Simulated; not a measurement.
Relaxation of SiCF4 (start arrangement: two intended bridges, folded). Method: PBE-D3(BJ)/def2-TZVP, restricted.

Input:
```yaml
crystal:
  periodic: [false, false, false]
  atoms:
    - { symbol: Si, position_ang: [-0.1861, -0.2439, -0.9497] }
    - { symbol: C, position_ang: [-0.1861, -0.2439, 1.0663] }
    - { symbol: F, position_ang: [-0.1861, -0.2439, -2.6297] }
    - { symbol: F, position_ang: [-0.1861, -0.2439, 2.3963] }
    - { symbol: F, position_ang: [1.3226, -0.2439, 0.0583] }
    - { symbol: F, position_ang: [-0.5783, 1.2195, 0.0583] }
basis:
  gaussian: { orbitals: def2-TZVP }
hamiltonian:
  xc: pbe
  dispersion: d3bj
magnetization:
  spin_polarized: false
relax:
  f_tol: 0.004
  max_steps: 150
  escape_saddle: false
```

Output:

```
[...]
reference -19772.26238357 eV, -726.6172404754 hartree; 28, 28 occupied and 164, 164 virtual orbitals, 1056 factors
relax step  22: F+E_penalty+E_count = -19772.34563350 eV  Δ(F+E_penalty+E_count) = +2.903e-3 eV  max|allowed force component| = 3.689e-1 eV/Å  Δτ_max = 0.0760 Å  (38 SCF iters, rejected (line search))
these checks for a lower state are left out or cut short: starts, cluster_reference, orbital_swaps, neighbouring_geometries, increment
integrals: 0.09 GiB planned
1056 factors; their error is unknown
mean field: 0.63 GiB planned
mean field -19772.26604478 eV, -726.6173750223 hartree, gradient 1.9e-5 eV, S^2 0.000000; 0 other end points of the search recorded, 0 dependent functions left out
the calculation of the forces begins
reference -19772.26607883 eV, -726.6173762739 hartree; 28, 28 occupied and 164, 164 virtual orbitals, 1056 factors
relax step  23: F+E_penalty+E_count = -19772.34864308 eV  Δ(F+E_penalty+E_count) = -1.063e-4 eV  max|allowed force component| = 5.437e-2 eV/Å  Δτ_max = 0.0280 Å  (31 SCF iters, accepted)
these checks for a lower state are left out or cut short: starts, cluster_reference, orbital_swaps, neighbouring_geometries, increment
integrals: 0.09 GiB planned
1056 factors; their error is unknown
mean field: 0.64 GiB planned
mean field -19772.26518572 eV, -726.6173434524 hartree, gradient 1.0e-5 eV, S^2 0.000000; 0 other end points of the search recorded, 0 dependent functions left out
the calculation of the forces begins
reference -19772.26521982 eV, -726.6173447057 hartree; 28, 28 occupied and 164, 164 virtual orbitals, 1056 factors
relax step  24: F+E_penalty+E_count = -19772.34829240 eV  Δ(F+E_penalty+E_count) = +3.507e-4 eV  max|allowed force component| = 1.584e-1 eV/Å  Δτ_max = 0.0460 Å  (31 SCF iters, rejected (line search))
these checks for a lower state are left out or cut short: starts, cluster_reference, orbital_swaps, neighbouring_geometries, increment
integrals: 0.09 GiB planned
1056 factors; their error is unknown
mean field: 0.63 GiB planned
mean field evaluation 224: about -19772.2663 eV, gradient 1.9e-5 eV
mean field -19772.26629238 eV, -726.6173841214 hartree, gradient 1.9e-5 eV, S^2 0.000000; 0 other end points of the search recorded, 0 dependent functions left out
the calculation of the forces begins
reference -19772.26632644 eV, -726.6173853730 hartree; 28, 28 occupied and 164, 164 virtual orbitals, 1056 factors
relax step  25: F+E_penalty+E_count = -19772.34885818 eV  Δ(F+E_penalty+E_count) = -2.151e-4 eV  max|allowed force component| = 1.981e-3 eV/Å  Δτ_max = 0.0217 Å  (31 SCF iters, accepted)
these checks for a lower state are left out or cut short: starts, cluster_reference, orbital_swaps, neighbouring_geometries, increment
integrals: 0.09 GiB planned
1056 factors; their error is unknown
mean field: 0.64 GiB planned
mean field -19772.26633765 eV, -726.6173857850 hartree, gradient 1.9e-5 eV, S^2 0.000000; 0 other end points of the search recorded, 0 dependent functions left out
the calculation of the forces begins
reference -19772.26637176 eV, -726.6173870387 hartree; 28, 28 occupied and 164, 164 virtual orbitals, 1056 factors
relax step  26: F+E_penalty+E_count = -19772.34889569 eV  Δ(F+E_penalty+E_count) = -3.751e-5 eV  max|allowed force component| = 5.948e-2 eV/Å  Δτ_max = 0.0222 Å  (32 SCF iters, accepted)
these checks for a lower state are left out or cut short: starts, cluster_reference, orbital_swaps, neighbouring_geometries, increment
integrals: 0.09 GiB planned
1056 factors; their error is unknown
mean field: 0.63 GiB planned
mean field -19772.26639321 eV, -726.6173878270 hartree, gradient 1.3e-5 eV, S^2 0.000000; 0 other end points of the search recorded, 0 dependent functions left out
the calculation of the forces begins
reference -19772.26642733 eV, -726.6173890809 hartree; 28, 28 occupied and 164, 164 virtual orbitals, 1056 factors
relax step  27: F+E_penalty+E_count = -19772.34895775 eV  Δ(F+E_penalty+E_count) = -6.206e-5 eV  max|allowed force component| = 2.278e-2 eV/Å  Δτ_max = 0.0062 Å  (32 SCF iters, accepted)
these checks for a lower state are left out or cut short: starts, cluster_reference, orbital_swaps, neighbouring_geometries, increment
integrals: 0.09 GiB planned
1056 factors; their error is unknown
mean field: 0.64 GiB planned
mean field -19772.26640748 eV, -726.6173883513 hartree, gradient 1.4e-5 eV, S^2 0.000000; 0 other end points of the search recorded, 0 dependent functions left out
the calculation of the forces begins
reference -19772.26644161 eV, -726.6173896057 hartree; 28, 28 occupied and 164, 164 virtual orbitals, 1056 factors
relax step  28: F+E_penalty+E_count = -19772.34898790 eV  Δ(F+E_penalty+E_count) = -3.015e-5 eV  max|allowed force component| = 8.739e-4 eV/Å  Δτ_max = 0.0089 Å  (31 SCF iters, accepted)
these checks for a lower state are left out or cut short: starts, cluster_reference, orbital_swaps, neighbouring_geometries, increment
integrals: 0.09 GiB planned
1056 factors; their error is unknown
mean field: 0.63 GiB planned
mean field -19772.26640803 eV, -726.6173883717 hartree, gradient 1.5e-5 eV, S^2 0.000000; 0 other end points of the search recorded, 0 dependent functions left out
the calculation of the forces begins
reference -19772.26644220 eV, -726.6173896273 hartree; 28, 28 occupied and 164, 164 virtual orbitals, 1056 factors
relax step  29: F+E_penalty+E_count = -19772.34900745 eV  Δ(F+E_penalty+E_count) = -1.955e-5 eV  max|allowed force component| = 3.825e-3 eV/Å  Δτ_max = 0.0148 Å  (32 SCF iters, accepted)
these checks for a lower state are left out or cut short: starts, cluster_reference, orbital_swaps, neighbouring_geometries, increment
integrals: 0.09 GiB planned
1056 factors; their error is unknown
mean field: 0.63 GiB planned
mean field evaluation 256: about -19772.2664 eV, gradient 2.6e-1 eV
mean field -19772.26643607 eV, -726.6173894021 hartree, gradient 1.6e-5 eV, S^2 0.000000; 0 other end points of the search recorded, 0 dependent functions left out
the calculation of the forces begins
reference -19772.26647030 eV, -726.6173906599 hartree; 28, 28 occupied and 164, 164 virtual orbitals, 1056 factors
relax step  30: F+E_penalty+E_count = -19772.34901231 eV  Δ(F+E_penalty+E_count) = -4.854e-6 eV  max|allowed force component| = 1.706e-2 eV/Å  Δτ_max = 0.0186 Å  (31 SCF iters, accepted)
these checks for a lower state are left out or cut short: starts, cluster_reference, orbital_swaps, neighbouring_geometries, increment
integrals: 0.09 GiB planned
1056 factors; their error is unknown
mean field: 0.63 GiB planned
mean field -19772.26645835 eV, -726.6173902210 hartree, gradient 1.4e-5 eV, S^2 0.000000; 0 other end points of the search recorded, 0 dependent functions left out
the calculation of the forces begins
reference -19772.26649257 eV, -726.6173914783 hartree; 28, 28 occupied and 164, 164 virtual orbitals, 1056 factors
relax step  31: F+E_penalty+E_count = -19772.34901848 eV  Δ(F+E_penalty+E_count) = -6.175e-6 eV  max|allowed force component| = 6.476e-3 eV/Å  Δτ_max = 0.0034 Å  (32 SCF iters, accepted)
these checks for a lower state are left out or cut short: starts, cluster_reference, orbital_swaps, neighbouring_geometries, increment
integrals: 0.09 GiB planned
1056 factors; their error is unknown
mean field: 0.63 GiB planned
mean field -19772.26646598 eV, -726.6173905014 hartree, gradient 1.4e-5 eV, S^2 0.000000; 0 other end points of the search recorded, 0 dependent functions left out
the calculation of the forces begins
reference -19772.26650021 eV, -726.6173917589 hartree; 28, 28 occupied and 164, 164 virtual orbitals, 1056 factors
relax step  32: F+E_penalty+E_count = -19772.34902215 eV  Δ(F+E_penalty+E_count) = -3.665e-6 eV  max|allowed force component| = 1.254e-3 eV/Å  Δτ_max = 0.0033 Å  (33 SCF iters, accepted)
integrals: 0.09 GiB planned
1056 factors; their error is unknown
mean field: 0.63 GiB planned
mean field evaluation 288: about -19772.2809 eV, gradient 3.6e-1 eV
mean field -19772.26646598 eV, -726.6173905014 hartree, gradient 1.4e-5 eV, S^2 0.000000; 1 other end points of the search recorded, 0 dependent functions left out
the calculation of the forces begins
reference -19772.26650021 eV, -726.6173917590 hartree; 28, 28 occupied and 164, 164 virtual orbitals, 1056 factors
Total energy: -19772.34905637 eV, -726.6204256419 hartree
Atom 0 at    -0.717222    -0.181568    -1.908585 Å, force     0.000228     0.001254     0.000942 eV/Å
Atom 1 at     0.698830    -0.516495     1.996676 Å, force     0.000289     0.000373     0.000399 eV/Å
Atom 2 at     0.536795     0.845538    -1.800325 Å, force    -0.000045    -0.000789    -0.000551 eV/Å
Atom 3 at     0.644585     0.715443     1.551598 Å, force    -0.000302     0.000060     0.000179 eV/Å
Atom 4 at     0.537230    -1.269674     0.915430 Å, force    -0.000085    -0.000390    -0.000595 eV/Å
Atom 5 at    -1.700317     0.406756    -0.754995 Å, force    -0.000085    -0.000507    -0.000374 eV/Å
Dipole moment:    -0.034022    -0.108775    -0.232471 e Å
```

Vibrations at the relaxed geometry, end of the output:

```
mean field -19772.26643793 eV, -726.6173894704 hartree, gradient 2.0e-6 eV, S^2 0.000000; 0 other end points of the search recorded, 0 dependent functions left out
the calculation of the forces begins
reference -19772.26647226 eV, -726.6173907318 hartree; 28, 28 occupied and 164, 164 virtual orbitals, 1056 factors
Total energy: -19772.34906050 eV, -726.6204257937 hartree
Atom 0 at    -0.717222    -0.181568    -1.908585 Å, force     0.000290     0.001270     0.000795 eV/Å
Atom 1 at     0.698830    -0.516495     1.996676 Å, force     0.000399     0.000494     0.000378 eV/Å
Atom 2 at     0.536795     0.845538    -1.800325 Å, force    -0.000072    -0.000815    -0.000482 eV/Å
Atom 3 at     0.644585     0.715443     1.551598 Å, force    -0.000342     0.000041     0.000202 eV/Å
Atom 4 at     0.537230    -1.269674     0.915430 Å, force    -0.000161    -0.000498    -0.000582 eV/Å
Atom 5 at    -1.700317     0.406756    -0.754995 Å, force    -0.000113    -0.000493    -0.000311 eV/Å
Dipole moment:    -0.034023    -0.108776    -0.232471 e Å
Vibrations: 14.06 25.66 38.48 43.64 48.69 64.65 317.35 637.80 802.45 818.98 1040.00 1171.89 cm⁻¹, zero-point energy 0.311427 eV
```

Outcome: it ends as a complex of F2Si + CF2 (closest contact F5···F6 3.3 Å); very flat minimum (lowest mode 14 cm⁻¹; its symmetry is not resolved). Distances between the pieces and their soft modes are only loosely converged. Another start of this set ends 1.44 eV lower at this level (F[C][Si](F)(F)F; Cs). Bonds are judged by distance (1.2 times the sum of covalent radii, 1.32 for bridging hydrogen, 1.5 where pieces are held stiffly; atoms across a flat four-ring of two O, N, S or halogen bridges, and doubly bridged s-block atoms, are not joined). Atom labels in these lines count from 1, the log counts from 0.
